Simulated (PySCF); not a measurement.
Compound: C4H8O2SSi.
SMILES with atom numbers: `[CH3:1][C:2](=[O:3])[C@@H:4]1[CH2:5][O:6][SiH2:7][S:8]1`

Geometry (GFN2-xTB, Å), atoms numbered from 1 in this order:
```
atom  x, y, z in Å
C1    -2.4116    0.3221    0.2767
C2    -1.0227   -0.2319    0.1335
O3    -0.6614   -1.2746    0.6209
C4    -0.0648    0.6589   -0.6306
C5     1.0988   -0.1041   -1.2621
O6     2.0803   -0.4408   -0.3273
Si7    2.0600    0.2263    1.1473
S8     0.5819    1.7409    0.6985
H9    -2.9785   -0.2656    0.9932
H10   -2.3623    1.3602    0.5967
H11   -2.9081    0.2873   -0.6920
H12   -0.5757    1.2901   -1.3567
H13    1.5640    0.5071   -2.0441
H14    0.7223   -1.0318   -1.7071
H15    1.5534   -0.6737    2.1642
H16    3.3169    0.9061    1.3774
```

NICS = −σ at a ghost point: NICS(0) at the centroid of the ring atoms, NICS(1) 1 Å to either side along the normal of their mean plane, zz for the tensor component along that normal. Level: GIAO PBE0/pcSseg-1 (PySCF, non-relativistic, gas phase) on the GFN2-xTB geometry, one conformer.

Ring bond lengths (Å), with Mayer bond orders in brackets: C4–C5 1.528 (0.97), C5–O6 1.397 (0.90), O6–Si7 1.619 (0.99), Si7–S8 2.163 (0.88), S8–C4 1.832 (1.00).

Task: Give the NICS values of each ring in ppm.

Result: 
```csv
ring,type,NICS(0),"NICS(1), two faces","NICS(1)zz, two faces",rms pucker (Å),"centre to ring atoms, mean (Å)"
C4–C5–O6–Si7–S8,"5-membered ring with O, S and Si; formal bonds all single",-8.9,-3.7 / -3.5,-5.3 / -9.0,0.19,1.42
```

Task: What do they say, and how far can they be read as aromaticity?

Result: 
- C4–C5–O6–Si7–S8: mean NICS(1)zz -7.1 ppm, shielded. C4, C5, Si7 have four or more neighbours, and the NICS criterion for π rings isn't applied. The two faces differ by 3.7 ppm, so no symmetry operation interchanges them. NICS(0) lies 5 ppm below the mean NICS(1).

Task: At the first NICS(1) probe listed for ring C4–C5–O6–Si7–S8, 1 Å off the ring, how large is the induced field along the normal in 7.05 T applied along it?

Result: NICSzz × B0 = -5.3 ppm × 7.05 T = -37 μT, against the applied field.

Timing: the PBE0/pcSseg-1 NMR shielding run behind this (16 atoms in its input) needed 36 s (wall time) on one thread of Arm Neoverse V1, with a peak memory of 0.85 GiB. The machine was shared, so the time is rough.
